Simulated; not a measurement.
The gradient vanishes at this geometry of [AlH3]+ (point group C2v).

```xyz
4

Al    -0.4115     0.0000     0.0000
H      1.6118     0.0000     0.0000
H     -0.6001     1.5469     0.0000
H     -0.6001    -1.5469     0.0000
```
Charge +1, spin multiplicity 2.

Q: A frequency calculation with B3LYP (VWN5)-D3(BJ)/def2-TZVP, unrestricted as run follows. What does it show?

A: First-order saddle, 178i cm⁻¹. Modes (cm⁻¹): 178i, 525, 536, 626, 1971, 2047. The lowest imaginary mode moves mainly H2, H3, H4. Stepping along it and relaxing lowers the energy by 11.50 kJ/mol: it rearranges (formed Al1–H2), and the centre is planar with angles of 66°, 147° and 147° (that point against this one: Al–H 1.54/1.67 against 1.56/2.02 Å; sorted bond angles differing by up to 50°, perhaps another electronic state), and the point group is then C2v (minimum). The finite-difference Hessian keeps the D3 coordination weights fixed. At the final point <S²> = 0.76.
